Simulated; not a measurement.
Effect of the nuclear size on neutral dubnium, [Rn] 5f14 6d3 7s2. All-electron calculation, Dirac Kohn-Sham, relativistic LDA (MacDonald-Vosko exchange, VWN5 correlation), spin-unpolarised, spherical densities, finite nucleus; open shells fill j = l - 1/2 first; Fermi nuclear charge, rms radius 5.96 fm. Program: a radial shooting solver on a logarithmic mesh with Libxc functionals. The rms radius is varied about that value; shifts are against it.

[
 {"rms radius (fm)": "5.3162", "total energy shift (eV)": "-263", "density at nucleus (e/bohr^3)": "2.01e+07", "1s1/2 shift (meV)": "-96500", "2s1/2 shift (meV)": "-18800", "6s1/2 shift (meV)": "-74.1", "6p1/2 shift (meV)": "-4.05", "7s1/2 shift (meV)": "-5.54", "6d3/2 shift (meV)": "3.54", "7p1/2 (empty) shift (meV)": "0.983"},
 {"rms radius (fm)": "5.4175", "total energy shift (eV)": "-222", "density at nucleus (e/bohr^3)": "1.981e+07", "1s1/2 shift (meV)": "-81500", "2s1/2 shift (meV)": "-15900", "6s1/2 shift (meV)": "-62.5", "6p1/2 shift (meV)": "-3.42", "7s1/2 shift (meV)": "-4.68", "6d3/2 shift (meV)": "2.99", "7p1/2 (empty) shift (meV)": "0.830"},
 {"rms radius (fm)": "5.9599", "total energy shift (eV)": "0", "density at nucleus (e/bohr^3)": "1.839e+07", "1s1/2 shift (meV)": "0.000", "2s1/2 shift (meV)": "0.000", "6s1/2 shift (meV)": "0.000", "6p1/2 shift (meV)": "0.000", "7s1/2 shift (meV)": "0.000", "6d3/2 shift (meV)": "0.000", "7p1/2 (empty) shift (meV)": "0.000"},
 {"rms radius (fm)": "6.4129", "total energy shift (eV)": "189", "density at nucleus (e/bohr^3)": "1.736e+07", "1s1/2 shift (meV)": "69400", "2s1/2 shift (meV)": "13500", "6s1/2 shift (meV)": "53.2", "6p1/2 shift (meV)": "2.94", "7s1/2 shift (meV)": "3.98", "6d3/2 shift (meV)": "-2.54", "7p1/2 (empty) shift (meV)": "-0.705"},
 {"rms radius (fm)": "6.9492", "total energy shift (eV)": "417", "density at nucleus (e/bohr^3)": "1.63e+07", "1s1/2 shift (meV)": "153000", "2s1/2 shift (meV)": "29800", "6s1/2 shift (meV)": "117", "6p1/2 shift (meV)": "6.52", "7s1/2 shift (meV)": "8.76", "6d3/2 shift (meV)": "-5.60", "7p1/2 (empty) shift (meV)": "-1.55"}
]

Slopes of the eigenvalues against <r^2> in GHz/fm^2, as finite differences over the two radii next to the reference (eigenvalue slopes, not the field-shift constants of lines): 1s1/2 3100000, 2s1/2 604000, 6s1/2 2380, 6p1/2 131, 7s1/2 178, 6d3/2 -113, 7p1/2 (empty) -31.5.

Timing: 5 timed runs behind this took 0.22 s of wall time each, on one thread (processor not recorded).
